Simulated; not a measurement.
Results of a calculation; reference values are marked as such.
Correlation energies from several functionals, in hartree. Species: B4+ 1s1; Ca [Ar] 4s2; K+ [Ar]; Lu2+ [Xe] 4f14 6s1; Sr2+ [Kr]. Code: a radial shooting solver on a logarithmic mesh with Libxc functionals. Model: non-relativistic Kohn-Sham, exchange-only PBE, spin-polarised, spherical densities, point nucleus. Every spin shell is full or empty, so the densities are truly spherical. Functionals are evaluated on that one density, not self-consistently.

| functional | B4+ | Ca | K+ | Lu2+ | Sr2+ |
|---|---|---|---|---|---|
| PW92 | -0.040544 | -1.5748 | -1.4699 | -7.1375 | -3.3781 |
| VWN5 | -0.040474 | -1.5818 | -1.4766 | -7.1675 | -3.3934 |
| PBE | -0.0061837 | -0.77170 | -0.72281 | -4.1381 | -1.8140 |
| P86 | 0.0041629 | -0.88757 | -0.82144 | -4.6591 | -2.0636 |
| PW91 | -0.0083007 | -0.84467 | -0.79079 | -4.4496 | -1.9696 |
| AM05 | -0.035387 | -1.4308 | -1.3368 | -6.7082 | -3.1257 |
| TPSS | 0 | -0.77731 | -0.72727 | -4.1361 | -1.8175 |
| SCAN | 0 | -0.77198 | -0.70890 | -4.1999 | -1.8046 |
| r2SCAN | 0 | -0.77936 | -0.71586 | -4.2172 | -1.8202 |
| B95 | 0 | -0.90999 | -0.84844 | -5.1464 | -2.1981 |
| Tao-Mo | 0 | -0.71509 | -0.66856 | -4.0407 | -1.7360 |

Run times: 5 timed runs behind this needed 0.05 to 0.25 s of wall time each (median 0.13 s), on one thread (processor not recorded).
